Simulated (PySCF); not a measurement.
An equivalent PySCF input for Ac²⁺ (actinium, charge +2), [Rn] 7s1, 2S determinant, with scalar relativity by spin-free X2C-1e:

```python
from pyscf import gto, scf, dft, mp, cc
import basis_set_exchange as bse
mol = gto.M(atom="Ac 0 0 0", charge=2, spin=1, symmetry="D2h",
            basis=gto.basis.parse(bse.get_basis("ANO-RCC-VTZP", elements=["Ac"], fmt="nwchem")),
            nucmod="G")
mf = dft.UKS(mol, xc="BHANDHLYP").sfx2c1e()
mf.irrep_nelec = {'Ag': (13, 12), 'B1g': (3, 3), 'B2g': (3, 3), 'B3g': (3, 3), 'Au': (1, 1), 'B1u': (7, 7), 'B2u': (7, 7), 'B3u': (7, 7)}
mf.kernel()
```

It reaches the same state as the run whose output follows, with an energy that differs only through the grid. The run itself started from symmetry-adapted Hartree-Fock orbitals and held the occupation by maximum overlap, on a logarithmic radial grid, so the iterations belong to that start.

```
SCF conv_tol = 1e-09
number electrons alpha = 44  beta = 43
XC functionals = BHANDHLYP
    A. D. Becke.,  J. Chem. Phys. 98, 1372 (1993)
    Defined through Gaussian implementation.
cycle= 1 E= -25709.2915853818  delta_E= -0.00289  |g|= 0.0144  |ddm|= 0.0625
cycle= 2 E= -25709.2916510135  delta_E= -6.56e-05  |g|= 0.00715  |ddm|= 0.0116
cycle= 3 E= -25709.2916615067  delta_E= -1.05e-05  |g|= 0.000447  |ddm|= 0.00286
cycle= 4 E= -25709.2916617363  delta_E= -2.3e-07  |g|= 6.89e-05  |ddm|= 0.000918
cycle= 5 E= -25709.2916617427  delta_E= -6.39e-09  |g|= 4.46e-06  |ddm|= 0.00017
cycle= 6 E= -25709.2916617427  delta_E= -1.82e-11  |g|= 2.84e-07  |ddm|= 1.33e-05
converged SCF energy = -25709.2916617427  <S^2> = 0.75018779  2S+1 = 2.0001878
```

Spin-orbit coupling, which splits the p, d and f shells strongly at this Z, is absent.
